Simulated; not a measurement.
Two structures of C2H12N2Si2, closed shell, reached by relaxing down either side of one saddle point (PBE0-D4/def2-TZVP). Energies are electronic, without zero-point energy. Program: an electronic-structure code. Basis: def2-TZVPP and def2-QZVPP. Cores are frozen in the correlated methods. Extrapolation: Hartree–Fock as exp(−7.88 √X), correlation as X^−2.97. First:

```
18
angstrom
Si -0.2595 -0.4056 -0.0815
N 0.7823 -0.2758 -1.4342
C 0.7526 0.8114 -2.3899
N -0.0841 1.0013 0.8859
C -1.1294 1.6058 1.6795
H 0.8472 1.2548 1.1781
H -1.7270 -0.4125 -0.3831
Si 0.3103 -2.4398 0.9563
H 1.2336 -1.1093 -1.7735
H 0.1422 0.5902 -3.2744
H 0.3347 1.6988 -1.9104
H 1.7606 1.0703 -2.7285
H -1.1319 1.2749 2.7258
H -2.1015 1.3472 1.2538
H -1.0504 2.6978 1.6724
H -0.6442 -2.7377 2.0613
H 1.6779 -2.3747 1.5479
H 0.2868 -3.5972 0.0144
```

Second:

Si1  (-0.796, 0.018, 0.010)
N2  (0.742, 0.639, -1.101)
C3  (0.907, 0.104, -2.459)
N4  (-1.048, 1.209, 1.038)
C5  (-0.903, 1.472, 2.428)
H6  (0.547, 1.641, -1.103)
H7  (-1.686, -0.094, -1.190)
Si8  (-0.029, -2.145, 0.600)
H9  (1.589, 0.523, -0.551)
H10  (1.115, -0.963, -2.396)
H11  (-0.028, 0.241, -3.002)
H12  (1.717, 0.600, -2.995)
H13  (-0.460, 0.646, 3.011)
H14  (-1.869, 1.700, 2.901)
H15  (-0.267, 2.351, 2.610)
H16  (-1.159, -3.056, 0.933)
H17  (0.887, -2.091, 1.775)
H18  (0.742, -2.794, -0.509)
(Å)

Which bonds change from the first to the second?

C₂H₁₂N₂Si₂ (CN[SiH]([SiH3])NC) → CH₇NSi₂ ([CH3][N][SiH][SiH3]) + CH₅N ([CH3][NH2]) (still joined by a long Si–N bond); bonds formed: N2–H6; bonds broken: N4–H6; bonds weakened to dative contacts: Si1–N2.

Give the saddle point's structure and its height above each. (An estimate is asked for; the value comes from the calculation.)

The calculation gives: 49.91 kcal/mol above the first and 5.81 kcal/mol above the second (CCSD(T) at an estimated basis limit (MP2 extrapolated from triple and quadruple zeta, plus CCSD(T) − MP2 in triple zeta)).
| atom | x (Å) | y (Å) | z (Å) |
| --- | --- | --- | --- |
| Si1 | -0.5216 | -0.3910 | -0.0435 |
| N2 | 0.9075 | 0.2865 | -1.0255 |
| C3 | 0.7386 | 0.7139 | -2.4121 |
| N4 | -0.3805 | 0.9961 | 0.8421 |
| C5 | -0.9935 | 1.5883 | 1.9890 |
| H6 | 0.6757 | 1.0969 | -0.1800 |
| H7 | -1.5959 | -0.6080 | -1.0725 |
| Si8 | 0.0872 | -2.4813 | 0.8600 |
| H9 | 1.7973 | -0.1755 | -0.8733 |
| H10 | 0.6937 | -0.1379 | -3.0932 |
| H11 | -0.1969 | 1.2685 | -2.4924 |
| H12 | 1.5580 | 1.3680 | -2.7161 |
| H13 | -1.0247 | 0.9203 | 2.8624 |
| H14 | -2.0254 | 1.9213 | 1.8070 |
| H15 | -0.4316 | 2.4763 | 2.3010 |
| H16 | -0.7132 | -2.7715 | 2.0816 |
| H17 | 1.5267 | -2.4546 | 1.2554 |
| H18 | -0.1011 | -3.6164 | -0.0900 |

The T1 diagnostic stays at or below 0.015.

Labels in which every atom is bracketed show which atoms are joined, not bond orders.

For scale, one of the runs: CCSD(T)/def2-TZVPP, 376 basis functions, launched by `dft run in.yaml --threads 2 --pin off --events-out ev --progress --plain --max-ram 32768MiB --backend cuda --devices 0, --max-vram 18GiB`. Hardware: 2 CPU threads of an AMD EPYC 7R13 and a share of one NVIDIA H100, shared host. Wall time 38 s; peak host memory 0.93 GiB.
